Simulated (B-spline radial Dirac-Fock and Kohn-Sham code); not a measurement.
# X-ray scattering factor of Mt⁸⁷⁺

System: Mt⁸⁷⁺, configuration [Ar] 3d4 (predicted ground configuration).

The run's input, task.json:

```json
{"items": [{
  "Z": 109,
  "q": 87,
  "cfg": [[1, 0, 2], [2, 0, 2], [2, 1, 6], [3, 0, 2], [3, 1, 6], [3, 2, 4]],
  "A": 277,
  "rrms": 6.0196,
  "do": ["scatter"],
  "s": [0.0, 0.05, 0.1, 0.15, 0.2, 0.25, 0.3, 0.35, 0.4, 0.45, 0.5, 0.6, 0.7, 0.8, 0.9, 1.0, 1.1, 1.2, 1.4, 1.6, 1.8, 2.0, 2.5, 3.0, 3.5, 4.0, 5.0, 6.0],
  "pz": [0, 0.1, 0.14, 0.18, 0.25, 0.33, 0.45, 0.61, 0.82, 1.1, 1.5, 2.0, 2.7, 3.7, 5.0, 6.7, 9.1, 12.0, 17.0, 22.0, 30.0],
  "hv_scatter": [2000, 5000, 8047.8, 20000, 50000, 200000, 500000, 1000000]
}]}
```

Run with: `python xray_run.py task.json out`

These are calculated numbers from a B-spline atomic structure program; the model is relativistic Hartree-Fock (Dirac-Fock) wave functions, averaged over the configuration. f₀ is the Fourier transform of the spherical electron density, S the Waller-Hartree incoherent function, and s = sin θ/λ.

```csv
s (Å⁻¹),f₀,S
0,22.000,0.000
0.05,21.997,0.003
0.1,21.986,0.014
0.15,21.969,0.031
0.2,21.945,0.054
0.25,21.915,0.085
0.3,21.877,0.122
0.35,21.833,0.165
0.4,21.782,0.216
0.45,21.725,0.272
0.5,21.661,0.335
0.6,21.514,0.478
0.7,21.343,0.645
0.8,21.147,0.834
0.9,20.929,1.044
1,20.689,1.273
1.1,20.429,1.519
1.2,20.150,1.781
1.4,19.539,2.346
1.6,18.869,2.953
1.8,18.153,3.589
2,17.402,4.242
2.5,15.454,5.881
3,13.540,7.438
3.5,11.787,8.853
4,10.273,10.108
5,8.030,12.162
6,6.662,13.722
```

f₀ starts at the number of electrons, 22, and has fallen to half at s ≈ 3.76 Å⁻¹. The sum of ⟨r²⟩ over the electrons is 0.1861 bohr².
